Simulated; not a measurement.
B(H)3(PH3) cation (BH₆P), SMILES B.P (of its parts, which are bonded in the computed structure), charge +1, multiplicity 2.

Coordinates come from a B3LYP-D3(BJ)/def2-TZVP optimisation. A frequency run showed that this geometry is not a minimum. The multiplicity is an assumed one; other spin states were not compared. The isomer is the one that the SMILES or the coordinates give; other isomers of the formula were not compared.

Two levels are set side by side: PBE/def2-TZVPD and PBE0/def2-TZVPD. Energy differences of separate SCF runs at the same geometry; the states with an electron removed or added have multiplicity 1 and 1. Differences are taken from unrounded values.

```tsv
quantity	PBE0
vertical ionisation energy (eV)	16.75
vertical electron affinity (eV)	8.25
```

What does PBE give, and how far is it from PBE0? (An estimate is asked for; the answer gives what the named calculation found.)


| quantity | PBE | PBE minus PBE0 |
|---|---|---|
| vertical ionisation energy (eV) | 16.55 | -0.20 |
| vertical electron affinity (eV) | 8.24 | -0.01 |

On these quantities the two levels nearly agree.
